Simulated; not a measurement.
The numbers below are computed, except where a source is named.
Ionisation of Ra3+, [Hg] 6p5, to Ra4+, [Hg] 6p4, under several functionals. Dirac Kohn-Sham, spin-unpolarised, spherical densities, finite nucleus; open shells are shared between the two j in proportion to 2j + 1; a radial shooting solver on a logarithmic mesh with Libxc functionals.

functional                          E(Ra3+) (hartree)  Exc (hartree)  IE (eV)  -e(HOMO) (eV)  <r> HOMO (bohr)  IE error (eV)
B86b exchange with PBE correlation        -25038.5195      -442.4488   44.868         37.364            2.056         +3.868
OLYP                                      -25045.1920      -449.3438   44.855         37.325            2.050         +3.855
PW91                                      -25039.0262      -442.9628   44.931         37.415            2.056         +3.931
XLYP                                      -25039.3534      -443.2796   44.690         37.174            2.065         +3.690

NIST Atomic Spectra Database: 41 eV (theoretical). Closest: XLYP. The Delta-SCF values span 0.24 eV, the total energies 6.67 hartree. The highest occupied level is 6p3/2. Spin polarisation and multiplet splitting are left out, so open shells lie too high by an amount that depends on their filling. Sharing an open shell by 2j + 1 raises it above the true ground level by a part of the spin-orbit splitting, which enters the differences from NIST.

Beside tabulated values, note that spin-unpolarised runs miss the spin-polarisation part of the exchange energy of open shells.

Cost: 8 timed runs behind this took 0.17 to 0.18 s of wall time each (median 0.17 s), on one thread (processor not recorded).
